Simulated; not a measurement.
Pd VII, 40 electrons, occupied as [Ar] 3d10 4s2 4p(1/2: 1, 3/2: 4) 4d(3/2: 4, 5/2: 1) (not the ground configuration). Method: Dirac Kohn-Sham, PBE, spin-unpolarised, spherical densities, finite nucleus; Fermi nuclear charge, rms radius 4.5318 fm; computed with a radial shooting solver on a logarithmic mesh with Libxc functionals.

Normalised radial functions P(r) = r R(r) (large component), r in bohr:

r          3d5/2    4s1/2
0.002081  0.0000   0.0861
0.002688  0.0001   0.1063
0.0035    0.0001   0.1309
0.004521  0.0002   0.1581
0.005886  0.0005   0.1890
0.007604  0.0010   0.2196
0.009901  0.0022   0.2482
0.01279   0.0045   0.2673
0.01652   0.0091   0.2694
0.02151   0.0187   0.2426
0.02779   0.0366   0.1767
0.03618   0.0714   0.0591
0.04674   0.1321  -0.0992
0.06038   0.2351  -0.2755
0.07862   0.4050  -0.4177
0.1016    0.6455  -0.4363
0.1322    0.9664  -0.2594
0.1708    1.3054   0.0959
0.2207    1.5851   0.4940
0.2873    1.6953   0.6876
0.3712    1.5523   0.4508
0.4833    1.1748  -0.1969
0.6243    0.7211  -0.8824
0.8129    0.3328  -1.2257
1.05      0.1135  -1.0596
1.356     0.0259  -0.6254
1.766     0.0033  -0.2394
2.282     0.0002  -0.0592
2.971     0.0000  -0.0077
3.838     0.0000  -0.0005

3d5/2: eigenvalue -426.16 eV, 0 radial nodes, <r> = 0.358 bohr, 90 % of the charge inside 0.567 bohr. 4s1/2: eigenvalue -182.01 eV, 3 radial nodes at r = 0.0401, 0.161, 0.451 bohr, <r> = 0.916 bohr, 90 % of the charge inside 1.32 bohr.

Timing: the calculation behind this took 0.11 s on one thread (processor not recorded).
